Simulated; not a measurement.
Ideal-gas functions of Cl₂H₃N₂V (`[NH]=[V]([NH2])([Cl])[Cl]`) at 600 K and 1 bar, from a frequency run at PBE0-D4/def2-TZVP.

Molar mass 152.89 g/mol, point group Cs (symmetry number 1), electronic degeneracy 1, moments of inertia 187.752, 288.06, 353.393 u Å². Harmonic wavenumbers (cm⁻¹, unscaled): 128, 169, 179, 203, 266, 421, 428, 445, 478, 515, 543, 665, 800, 1106, 1530, 3550, 3609, 3687.

Use S(trans) = R[1.5 ln M + 2.5 ln T − 1.1517]; rotational temperatures θ = 24.2544 K / I; S(rot) = R[ln(√π/σ · √(T³/θAθBθC)) + 1.5]; for each mode x = 1.438777 ν̃/T, S = R[x/(eˣ − 1) − ln(1 − e⁻ˣ)] and H = RT x/(eˣ − 1); 1 cm⁻¹ = 0.0119627 kJ/mol; R = 8.31446 J/(mol·K).

**Question.** By hand: the entropy, in J/(mol·K).

**Answer.** Translation 186.1. Rotation: θ = 0.1292, 0.0842, 0.0686 K, giving 126.9. Vibration, mode by mode: 18.17, 15.88, 15.41, 14.38, 12.19, 8.58, 8.45, 8.16, 7.62, 7.07, 6.68, 5.26, 4.07, 2.28, 1.01, 0.02, 0.01, 0.01, in all 135.3. Electronic 0.0. Sum 448.3 J/(mol·K).

**Question.** By hand: H − E and G − E in kJ/mol, counted from the electronic energy.

**Answer.** Zero-point energy ½ × 18722 × 0.0119627 = 112.0; thermal vibration 41.1; translation, rotation and pV give 4 RT = 20.0. H − E = 173.1 kJ/mol, and G − E = 173.1 − 600 × 448.3/1000 = -95.9 kJ/mol.

Vibration gives 30 % of the entropy, 18.2 J/(mol·K) of it from the mode under 150 cm⁻¹: soft modes count most, and the harmonic formula is weakest for them. The sum counts one conformer and one mirror image; others add a mixing term.

Wall times of runs on this molecule (8 atoms): PBE0-D4/def2-TZVP relaxation, 55 s; PBE0-D4/def2-TZVP vibrational analysis, 2.7 min. They ran on 4 threads of Arm Neoverse V1. The hosts were shared, so the times are rough. The program was a development build.
